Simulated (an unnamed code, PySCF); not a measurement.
C₃H₉ClInN (SMILES C[N](C)[In]([CH3])[Cl]), singlet, at a GFN2-xTB geometry (such geometries of metal compounds can be far from the true shape) (all electrons, no relativity). Base run: CASSCF(2,4)/STO-3G in PySCF.

Here is a job for PySCF.
```python
from pyscf import gto, scf, mcscf
import numpy

mol = gto.Mole()
mol.atom = '''
    In   -0.317047    0.143374   -0.233144
    Cl   -0.817303   -2.075477   -0.729936
    C    -1.243672    1.721915   -1.544565
    H    -0.470260    2.114562   -2.199155
    H    -1.675404    2.520638   -0.949029
    H    -2.010885    1.216266   -2.123149
    N     1.442505    0.398372    0.940144
    C     1.789890   -0.679632    1.837416
    C     1.594750    1.691962    1.565804
    H     2.866209   -0.643830    2.042857
    H     1.261238   -0.626194    2.802450
    H     1.562249   -1.633725    1.355410
    H     1.060587    1.777089    2.524527
    H     2.658348    1.872184    1.760429
    H     1.234018    2.466691    0.885705
'''
mol.basis = 'sto-3g'
mol.charge = 0
mol.spin = 0
mol.verbose = 4
mol.build()

mf = scf.RHF(mol)
mf.kernel()
mc = mcscf.CASSCF(mf, 4, 2)
mc.fix_spin_(ss=0.0)
mc.kernel()
occ = numpy.linalg.eigvalsh(mc.fcisolver.make_rdm1(mc.ci, mc.ncas, mc.nelecas))[::-1]
ss = mc.fcisolver.spin_square(mc.ci, mc.ncas, mc.nelecas)[0]
print('natural occupations', occ.round(4), ' <S^2>', round(ss, 4))
```

Programs used: unnamed code, PySCF; a row that names a program was run with it.

Variants of this job, named by their change:

| change | ΔE vs base (mEh) | natural occupations | <S^2> of the state |
|---|---|---|---|
| base | 0.000 | 1.96 0.04 0.00 0.00 | 0.00 |
| active space = 4 electrons, 5 orbitals | ? | ? | 0.00 |
| correction = SC-NEVPT2 | -227.8 | 1.96 0.04 0.00 0.00 | 0.00 |
| code = unnamed; correction = SC-NEVPT2, all electrons | -227.9 | - | - |
| fix_spin_ = off | 0.000 | 1.96 0.04 0.00 0.00 | 0.00 |
| active space = 8 electrons, 8 orbitals | ? | ? | 0.00 |
| start = MP2 natural orbitals | 0.000 | 1.96 0.04 0.00 0.00 | 0.00 |
| active space = 4 electrons, 3 orbitals | 0.382 | 2.00 1.96 0.04 | 0.00 |
| solver = newton | 0.000 | 1.96 0.04 0.00 0.00 | 0.00 |
| conv_tol = 1e-5 | 0.001 | 1.96 0.04 0.00 0.00 | 0.00 |
| orbitals = fixed (CASCI) | ? | ? | 0.00 |

Question: Fill in the missing entries.

Answer: 
- active space = 4 electrons, 5 orbitals, ΔE vs base (mEh): -21.581
- active space = 4 electrons, 5 orbitals, natural occupations: 1.98 1.96 0.04 0.02 0.00
- active space = 8 electrons, 8 orbitals, ΔE vs base (mEh): -60.629
- active space = 8 electrons, 8 orbitals, natural occupations: 1.98 1.98 1.97 1.96 0.05 0.02 0.02 0.02
- orbitals = fixed (CASCI), ΔE vs base (mEh): 13.449
- orbitals = fixed (CASCI), natural occupations: 1.99 0.01 0.00 0.00

Active orbitals are taken around the Fermi level unless the row says otherwise; CASSCF can end in different local minima, and two programs can end on different orbitals. State-averaged rows give the lowest state.
